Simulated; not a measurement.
The gradient vanishes at this geometry of Cl2H2Si2 (point group C2).

```xyz
6

Si     1.0096    -0.1768     0.4865
Si    -1.0130    -0.1757    -0.4800
Cl    -2.1844     1.5223    -0.3364
Cl     2.2124     1.4927     0.2810
H      1.8143    -1.3478     0.0433
H     -1.8389    -1.3147     0.0055
```
Charge 0, spin multiplicity 1.

Problem. Minimum or saddle, according to B3LYP (VWN5)/def2-TZVP, restricted?

Solution. Minimum. Harmonic wavenumbers (cm⁻¹): 58, 148, 171, 350, 382, 501, 530, 588, 762, 770, 2183, 2187. Another start of this set ends 5.51 kcal/mol lower at this level (Cl[Si][SiH2]Cl; C1).
